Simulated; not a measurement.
Reactions of CH10GeN2Si (`C[SiH](N)[GeH2][NH2]`).

Calculated with an electronic-structure code (gas phase, PBE0-D4/def2-TZVP geometries, no zero-point term in ΔE). CBS: MP2 limit from def2 TZ/QZ plus the TZ coupled-cluster correction, frozen cores. This one scheme is used for every species, atoms too. Functionals use def2-TZVPP. Open shells (•) are unrestricted, without spin–orbit coupling. Spin–orbit coupling would lower the free atoms: a little for C, Si; clearly for Ge. For Ge outer-core shells are correlated without core-valence functions, so the limit isn't a true one: a few kJ/mol of doubt a bond, and 10 to 20 or more in all where bonds break to atoms. Scalar relativity is left out up to krypton. Each species was taken in one conformer, which may not be the lowest. Close contacts that the SMILES don't draw, and that count in the energies: H···Si 1.62 Å in `C[Si]1(Cl)C[SiH2]1`.

| reaction | r2SCAN-D4 (kJ/mol) | CCSD/CBS(def2) (kJ/mol) |
| --- | --- | --- |
| `C[SiH](N)[GeH2][NH2]` + CH₃OH → `CO[SiH](C)N` + `[NH2][GeH3]` | -100 | -103 |
| `C[SiH](N)[GeH2][NH2]` → `[NH2][GeH3]` + `C[Si]N` | 183 | 169 |
| `C[SiH](N)[GeH2][NH2]` → C• + Ge• + 10 H• + 2 N• + Si• | 4973 | 4937 |
| `C[SiH](N)[GeH2][NH2]` → `[CH2]` (triplet) + `N[SiH2][GeH2][NH2]` | 464 | 474 |
| `C[SiH](N)[GeH2][NH2]` + `FCS` → `[NH2][GeH2][S]CF` + `C[SiH2]N` | -47 | -47 |
| `C[SiH](N)[GeH2][NH2]` + `N[SiH](O)Cl` → `[NH2][GeH2][O][SiH](N)Cl` + `C[SiH2]N` | -48 | -52 |
| `C[SiH](N)[GeH2][NH2]` + `OBF` → `[NH2][GeH2][O]BF` + `C[SiH2]N` | -32 | -37 |
| `C[SiH](N)[GeH2][NH2]` + H₂O → `[NH2][GeH2][SiH](N)O` + CH₄ | -109 | -107 |
| `C[SiH](N)[GeH2][NH2]` + HCl → `[NH2][GeH2][Cl]` + `C[SiH2]N` | -78 | -79 |
| `C[SiH](N)[GeH2][NH2]` + `Cl[SiH]1C[SiH2]1` → `C[Si]1(Cl)C[SiH2]1` + `N[SiH2][GeH2][NH2]` | 29 | 27 |

Give the CCSD(T)/CBS values in the same order. (Estimate.)

Computed: -100, 171, 5001, 486, -47, -51, -35, -104, -75, 25 kJ/mol.

Largest T1 diagnostic: 0.013, for `C[Si]N`.

Wall times of runs on species here (2 to 15 atoms): PBE0-D4/def2-TZVPP single point (21 runs), 0.2 to 7.5 s each on 2 to 4 threads, plus one NVIDIA H100 GPU for 4 of the runs; PBE0-D4/def2-TZVP vibrational analysis (14 runs), 0.8 s to 2.3 min each on 2 to 4 threads. They ran on various AMD EPYC and Arm Neoverse processors (where recorded). Some hosts and some GPUs were shared with other jobs. The program was a development build.
